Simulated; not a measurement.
Input:

Input:
```yaml
crystal:
  periodic: [false, false, false]
  atoms:
    - {symbol: Si, position_ang: [-0.66022217, -0.36529988, -0.01831391]}
    - {symbol: F, position_ang: [-1.33033620, 1.07960417, -0.10893525]}
    - {symbol: Cl, position_ang: [1.37319119, -0.14594638, 0.07402386]}
    - {symbol: H, position_ang: [-1.00303459, -1.10929614, -1.23886054]}
    - {symbol: H, position_ang: [-1.12507936, -1.01185463, 1.21726677]}
basis:
  gaussian:
    orbitals: def2-TZVP
hamiltonian:
  xc: {name: PBE}
relax: {f_tol: 0.003, max_steps: 100}
```

### Question
What final total energy does it print?

### Answer
-850.47880 Eh (PBE/def2-TZVP). The basis has 117 functions.
